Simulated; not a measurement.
All-electron atom: the gold ion Au4+ in [Xe] 4f14 5d7 (the NIST ground configuration). Calculated with a radial shooting solver on a logarithmic mesh with Libxc functionals: scalar-relativistic Kohn-Sham, B86b exchange with PBE correlation, spin-polarised, spherical densities, finite nucleus; open shells are filled with parallel spins first (spin-orbit coupling, left out, can overturn this in heavy ions); Fermi nuclear charge, rms radius 5.4371 fm.

Local quantities along the radius. ELF = 1/(1 + alpha^2) is the electron localisation function; alpha = (tau - tau_W)/tau_unif compares the Pauli kinetic energy density with that of the uniform gas (summed over spins). tau is taken from the large components.

r (bohr),ELF,alpha
0.0008425,1.000,0.02201
0.001115,0.999,0.02344
0.001487,0.999,0.02576
0.001967,0.999,0.02928
0.002603,0.999,0.03481
0.003444,0.998,0.04377
0.004593,0.996,0.05964
0.006078,0.992,0.08810
0.008042,0.979,0.1448
0.01064,0.933,0.2682
0.01419,0.763,0.5573
0.01878,0.462,1.078
0.02484,0.333,1.416
0.03287,0.483,1.035
0.04384,0.708,0.6421
0.05801,0.712,0.6363
0.07676,0.456,1.093
0.1016,0.373,1.297
0.1355,0.653,0.7285
0.1792,0.671,0.7003
0.2371,0.306,1.504
0.3138,0.482,1.036
0.4151,0.717,0.6278
0.5537,0.526,0.9492
0.7326,0.323,1.447
0.9694,0.590,0.8344
1.283,0.646,0.7395
1.711,0.399,1.228
2.263,0.120,2.712
2.995,0.014,8.536
3.963,0.000,48.70

On this mesh the ELF has minima near r = 0.025, 0.089, 0.27, 0.73 bohr, which separate the shells, and maxima near 0.050 (0.74), 0.16 (0.72), 0.42 (0.72), 1.1 (0.67).

Run time: the run behind this needed 0.29 s of wall time on one thread (processor not recorded).
